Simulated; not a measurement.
Species: Mn. Configuration: [Ar] 3d4 4s2 4f1 (not the ground configuration). All-electron calculation, non-relativistic Kohn-Sham, PBEsol, spin-unpolarised, spherical densities, point nucleus. Program: a radial shooting solver on a logarithmic mesh with Libxc functionals.

Local quantities along the radius. ELF = 1/(1 + alpha^2) is the electron localisation function; alpha = (tau - tau_W)/tau_unif compares the Pauli kinetic energy density with that of the uniform gas.

```
   r/bohr * ELF (the largest magnitude, 1, reaches the edge; | marks zero)
 0.002765 |                                                      *
 0.003838 |                                                      *
 0.005286 |                                                      *
 0.007338 |                                                      *
  0.01011 |                                                      *
  0.01392 |                                                      *
  0.01932 |                                                      *
   0.0266 |                                                      *
  0.03693 |                                                     *
  0.05086 |                                                *
   0.0706 |                           *
  0.09723 |              *
   0.1339 |                         *
   0.1859 |                                          *
    0.256 |                                            *
   0.3553 |                   *
   0.4894 |          *
   0.6739 |                                     *
   0.9355 |                                          *
    1.288 |                        *
    1.788 |        *
    2.463 |                      *
    3.392 |                                             *
    4.708 |                     *
    6.484 *
    9.001 *
     12.4 *
    17.21 |*
     23.7 *
    32.63 *
```

On this mesh the ELF has minima near r = 0.097, 0.42, 1.8 bohr, which separate the shells, and maxima near 0.22 (0.83), 0.80 (0.79), 4.0 (0.85).

Time and hardware: the run behind this took 0.13 s on one thread of Arm Neoverse N1. The host was shared with other jobs, which can slow a run.
